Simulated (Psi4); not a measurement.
A dimer, ClF ··· H3B (SMILES FCl and B); the first 2 atoms form monomer A.

```
6

F      0.8205     0.0000     0.0000
Cl    -0.8205     0.0000     0.0000
B     -1.5570    -1.5462    -0.8547
H     -1.5601    -1.0149    -1.9187
H     -0.6526    -2.2542    -0.5462
H     -2.4582    -1.3694    -0.0991
```

What interaction energy does SAPT0/jun-cc-pVDZ, frozen core run with Psi4 give, and which attractive term is the largest?

Total 50.75 kJ/mol: electrostatics -189.35, exchange 489.00, induction -189.15, dispersion -59.75. The most attractive term is electrostatics.
